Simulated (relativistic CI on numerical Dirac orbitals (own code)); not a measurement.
**Radial parameters of Fl¹³⁺**

Method of calculation: Dirac-Coulomb-Breit CI, orbitals from a KLI potential per configuration, a model potential for QED, unscaled Slater integrals (own radial code, finite nucleus).

Slater integrals F^k, G^k are unscaled and averaged over j, outside the closed core [Xe] 4f14 5d10; ζ comes from projecting the Hamiltonian with its Breit term on Σ l·s of the shell.

- 5f14 6s2 6p6 6d: ζ(6d) = 21224 cm⁻¹; <r>(6d) = 1.245, <r^2>(6d) = 1.724 (bohr units).
- 5f14 6s2 6p6 6f: ζ(6f) = 2305.6 cm⁻¹; <r>(6f) = 1.597, <r^2>(6f) = 2.848 (bohr units).
- 5f14 6s2 6p5 6d2: ζ(6p) = 329970, F^2(6d,6d) = 87183, F^4(6d,6d) = 60488, F^2(6p,6d) = 89260, G^1(6p,6d) = 99375, G^3(6p,6d) = 64508, ζ(6d) = 21852 cm⁻¹; <r>(6p) = 1.021, <r^2>(6p) = 1.163, <r>(6d) = 1.242, <r^2>(6d) = 1.715 (bohr units).

Task: Give the Racah parameters of the d shell in 5f14 6s2 6p5 6d2.

Result: B = F²/49 − 5F⁴/441 = 1093 cm⁻¹ and C = 35F⁴/441 = 4801 cm⁻¹.

Averages of the first 10 configurations, taken without configuration mixing, which lowers the lowest level and can move excited configurations by several eV; other configurations of the list can lie among them:

```
     Configuration  Parity  States  Average energy above the lowest level (eV)
   5f14 6s2 6p6 6d    even      10                                         4.5
   5f14 6s2 6p6 7s    even       2                                        29.9
   5f14 6s2 6p6 6f     odd      14                                        70.4
  5f14 6s2 6p5 6d2     odd     270                                        87.1
   5f14 6s2 6p6 7p     odd       6                                        60.3
   5f14 6s2 6p6 6g    even      18                                       123.2
   5f14 6s2 6p6 5g    even      18                                        83.8
5f14 6s2 6p5 6d 6f    even     840                                       152.8
   5f14 6s2 6p6 7d    even      10                                        92.5
   5f14 6s2 6p6 8s    even       2                                       100.6
```

Run time: the calculation behind this took 3.1 s (wall time) on one thread of Arm Neoverse N1. The host was shared, so the time is rough.
